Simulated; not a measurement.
Calculated with an electronic-structure code (gas phase, PBE0-D4/def2-TZVP geometries, no zero-point term in ΔE). CBS: MP2 limit from def2 TZ/QZ plus the TZ coupled-cluster correction, frozen cores. DFT in def2-TZVPP. B3LYP here is the variant with VWN-RPA as its local correlation; programs differ in this. One conformer a species, not always the lowest.

Consider the formal exchange of groups at the Si–O bond: `[SiH3]O[CH2][AlH][Cl]` + `CSCO` → `CSC(O)[SiH3]` + `O[CH2][AlH][Cl]`.

| level | ΔE (kcal/mol) | difference from CCSD(T)/CBS |
| --- | --- | --- |
| PBE-D4 | 27.3 | -2.5 |
| PBE0-D4 | 28.6 | -1.2 |
| B3LYP-D4 | 29.5 | -0.3 |
| ωB97M-V | 29.6 | -0.2 |
| B2PLYP | 30.3 | 0.5 |
| PBE | 27.3 | -2.5 |
| r2SCAN | 30.5 | 0.7 |
| PBE0 | 28.6 | -1.2 |
| B3LYP | 29.5 | -0.3 |
| HF/def2-TZVPP | 32.7 | 2.9 |
| SCS-MP2/def2-TZVPP | 31.2 | 1.4 |
| CCSD(T)/def2-TZVPP | 30.3 | 0.5 |
| MP2/def2-QZVPP | 30.4 | 0.6 |
| SCS-MP2/def2-QZVPP | 31.0 | 1.2 |
| MP2/CBS(def2) | 30.1 | 0.3 |
| CCSD/CBS(def2) | 30.0 | 0.2 |
| CCSD(T)/CBS | 29.8 | 0 |

Largest T1 diagnostic among the species: 0.012.

From PBE to PBE0 (25 % exact exchange), in def2-TZVPP and without D4, ΔE moves by +1.3 kcal/mol. In def2-TZVPP, CCSD(T) changes the Hartree–Fock value by −2.5 kcal/mol (the triples alone add −0.3 kcal/mol) and MP2 changes it by −2.1 kcal/mol.

CCSD(T)/CBS has its own doubt, a few kJ/mol and more with outer-core shells, so smaller differences from it don't rank the levels.

Wall times of runs on species here (8 to 13 atoms): PBE-D4/def2-TZVPP single point (4 runs), 2.4 to 2.6 s each; CCSD(T)/def2-TZVPP single point (4 runs), 38 s to 3.7 min each. They ran on 2 to 4 threads of various AMD EPYC, Arm Neoverse and Intel Xeon processors. The hosts were shared with other jobs. The program was a development build.
